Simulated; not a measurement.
Energy difference R1 → P1 + P2, each structure at its B3LYP-D3(BJ)/def2-TZVP stationary point, reached from a drawn start (curvature not checked).
P1: F atom, charge 0, multiplicity 2.
P2: F3S (SMILES F[S](F)F), charge 0, multiplicity 2.
R1, F4S (SMILES FS(F)(F)F) (charge 0, multiplicity 1):
```xyz
5

S     -0.4380     0.0000     0.0000
F     -0.3379     1.6647     0.0000
F     -0.3379    -1.6647     0.0000
F      0.5569     0.0000     1.2087
F      0.5569     0.0000    -1.2087
```

P less R. No zero-point or thermal terms; singlets are restricted closed shells; open shells are unrestricted; no spin–orbit coupling.

Correlated levels freeze the cores.

The values were computed with an electronic-structure code (Gaussian basis) for Hartree–Fock, density functionals and correlated methods. No computed number here is a measurement.

Total energies in hartree:

| structure | PBE/def2-TZVPP | r2SCAN/def2-TZVPP | CCSD(T)/cc-pV(Q+d)Z |
|---|---|---|---|
| P1 | -99.669123 | -99.727635 | -99.650258 |
| P2 | -697.366627 | -697.654987 | -696.978032 |
| R1 | -797.190042 | -797.533982 | -796.783515 |

Question: Work out the reaction energy at each level in kcal/mol (1 hartree = 627.50947 kcal/mol), and say how far PBE/def2-TZVPP lies from CCSD(T)/cc-pV(Q+d)Z.

Answer: 
- PBE/def2-TZVPP: (-99.669123) + (-697.366627) − (-797.190042) = 0.154292 hartree = 96.82 kcal/mol
- r2SCAN/def2-TZVPP: (-99.727635) + (-697.654987) − (-797.533982) = 0.151360 hartree = 94.98 kcal/mol
- CCSD(T)/cc-pV(Q+d)Z: (-99.650258) + (-696.978032) − (-796.783515) = 0.155225 hartree = 97.41 kcal/mol
PBE/def2-TZVPP less CCSD(T)/cc-pV(Q+d)Z: -0.59 kcal/mol. CCSD(T)/cc-pV(Q+d)Z is the level counted from, the highest shown, and no exact or measured value.

The program is a first-principles code.
